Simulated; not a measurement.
One change: `[CH3][W]([NH2])(=[O])=[S]` becomes `[CH3][W](=[O])([F])=[S]`.

PBE0-D4/def2-TZVP geometries, multiplicity 1. Each molecule was computed in one conformer, which needn't be the lowest.

Elements past krypton have def2 core potentials.

```tsv
property	`[CH3][W]([NH2])(=[O])=[S]`
HOMO energy (PBE/def2-TZVPP) / eV	-6.17
size of the dipole moment (PBE/def2-TZVPP) / D	4.14
size of the dipole moment (ωB97M-V/def2-TZVPP) / D	4.25
LUMO energy (ωB97M-V/def2-TZVPP) / eV	-0.04
LUMO energy (PBE/def2-TZVPP) / eV	-2.83
HOMO energy (B3LYP/def2-TZVPP) / eV	-7.14
```

Question: Give the same properties after the change, and the shifts. (An estimate is asked.)

Answer: The calculation gave: 
```csv
property,`[CH3][W](=[O])([F])=[S]`,shift
HOMO energy (PBE/def2-TZVPP) / eV,-6.67,-0.50
size of the dipole moment (PBE/def2-TZVPP) / D,2.53,-1.61
size of the dipole moment (ωB97M-V/def2-TZVPP) / D,2.62,-1.63
LUMO energy (ωB97M-V/def2-TZVPP) / eV,-0.81,-0.77
LUMO energy (PBE/def2-TZVPP) / eV,-3.64,-0.81
HOMO energy (B3LYP/def2-TZVPP) / eV,-7.67,-0.53
```

With PBE0 the HOMO falls by 0.52 eV and the LUMO falls by 0.82 eV, so the gap narrows by about 0.30 eV. PBE moves the HOMO by -0.50 eV and ωB97M-V by -0.50 eV. Dipoles are sizes alone; their direction can turn.

B3LYP here is the variant with VWN-RPA as its local correlation; programs differ in this.

Wall-clock times of runs on species here (8 to 10 atoms): PBE0-D4/def2-TZVPP single point (2 runs), 3 to 7.6 s each on 2 to 4 threads; PBE0-D4/def2-TZVP vibrational analysis, 2.4 min on 4 threads. The processor was Arm Neoverse V2 (where recorded). Some hosts were shared, and the program was a development build.
